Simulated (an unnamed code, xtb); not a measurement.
## Ranking isomers of CH7BN2O

6 gas-phase structures of CH7BN2O, from a drawn sample of its isomers (lower ones may exist). Each was relaxed with GFN2-xTB; where two conformers were screened, the lower at r2SCAN-D4/def2-SVP is listed:

A. `CNB(N)O`, a singlet
B. `NCB(N)O`, a singlet
C. `COB(N)N`, a singlet
D. `NBNCO`, a singlet
E. `NCNBO`, a singlet
F. `NBOCN`, a singlet

Task: Which do you expect lowest at r2SCAN-D4/def2-SVP, and how would the others follow?

Result: Calculated order at r2SCAN-D4/def2-SVP: A (0.0), C (3.5), B (17.6), E (28.8), F (33.5), D (39.1) kcal/mol.

Energies above the lowest of each column, in kcal/mol; the last columns are at PBE0-D4/def2-SVP geometries and were run for some of them only (a dash: not run or not comparable):

```tsv
structure	GFN2-xTB	HF/STO-3G	r2SCAN-D4/def2-SVP	PBE0-D4/def2-SVP	CCSD(T)/def2-SVP + ΔMP2/def2-TZVPP
A	0.0	1.1	0.0	0.0	0.0
C	4.6	0.0	3.5	4.1	3.7
B	23.3	23.6	17.6	16.1	16.5
E	14.1	30.0	28.8	–	–
F	20.0	29.5	33.5	–	–
D	24.8	38.0	39.1	–	–
```

CCSD(T)/def2-SVP + ΔMP2/def2-TZVPP puts A lowest of those it was run on; HF/STO-3G picks C. Flexible structures stand in one conformer each, not always the lowest. Frequencies (PBE0-D4/def2-SVP) were run for A, B, C alone. ΔMP2 is the change of the MP2 energy from the smaller to the larger basis.

Over these structures GFN2-xTB departs from r2SCAN-D4/def2-SVP by 8.2 kcal/mol on average once a common shift is removed. The r2SCAN-D4/def2-SVP energy: about 2 s on a shared host (unnamed code).

Hardware used for the timed runs behind this: 2 threads of Arm Neoverse V2. The machines were shared with other jobs. The unnamed code was a development build.
